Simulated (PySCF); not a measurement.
## Computed properties of Si(CCH)2(Cl)(F) (C4H2ClFSi), SMILES [Si](Cl)(F)(C#C)C#C

Si(CCH)2(Cl)(F) (C4H2ClFSi), SMILES C#C[Si](F)(Cl)C#C. Geometry: ωB97X-D3(BJ)/def2-SVP. This is a generated structure with no PubChem entry under its InChIKey; it may be hypothetical. The values are those of a single conformer. All values are computed for the isolated molecule unless a solvent is named; none is compared with measurement here.

**Structure.** The optimised structure has Cs symmetry. All 21 harmonic modes at ωB97X-D3(BJ)/def2-SVP (PySCF) are real, so it is a minimum. With heavy atoms numbered as in [CH:1]#[C:2][Si:3]([F:4])([Cl:5])[C:6]#[CH:7], the shortest bond between them is C6–C7 at 1.213 Å and the longest Si3–Cl5 at 2.039 Å.

**Vibrations.** The strongest infrared lines (harmonic, unscaled, degenerate partners summed) lie at 736 cm⁻¹ (281 km/mol, Si 60 %, C 38 %), 687 cm⁻¹ (268 km/mol, Si 63 %, C 23 %, Cl 12 %), 935 cm⁻¹ (175 km/mol, F 52 %, Si 46 %). The softest mode is at 90 cm⁻¹ and the zero-point energy is 28.0 kcal/mol.

**Electronic structure.** PBE0/def2-TZVP (PySCF) places the frontier levels at -8.66 and -1.34 eV, a gap of 7.32 eV, and gives a dipole moment of 2.51 D and a mean polarisability of 74.3 bohr³. PBE/def2-TZVP (PySCF) at the same geometry gives -7.43 and -2.23 eV, so its gap is 2.12 eV narrower. An orbital gap is neither the optical nor the fundamental gap.

**Excitations.** TDDFT-PBE0/def2-SVPD (PySCF) has S1 at 5.64 eV (220 nm, f = 0.000, dark); the most intense of the 10 singlets computed lies at 7.09 eV (f = 0.25). T1 (TDA) is at 4.63 eV. TDDFT-PBE/def2-SVPD (PySCF) puts S1 at 5.26 eV. No vertical singlet excitation falls in the visible range (under 3.1 eV).

**NMR.** GIAO shifts at PBE0/pcSseg-1 (PySCF) (non-relativistic, atoms alike by connectivity averaged): ¹³C from 85.2 to 105.2 ppm against TMS; ¹H at 2.9 ppm against TMS; ²⁹Si at -48.5 ppm against TMS; ¹⁹F at -133.9 ppm against CFCl3. Without spin–orbit terms, shifts of atoms bonded to Cl or Br come out too high.

**Solvation.** SMD-ωB97X/6-31G* (PySCF) gives 0.4 kcal/mol in water, -4.6 kcal/mol in dichloromethane, -2.9 kcal/mol in N,N-dimethylformamide (1 M in both phases, gas-phase geometry); of these solvents dichloromethane holds the molecule best.
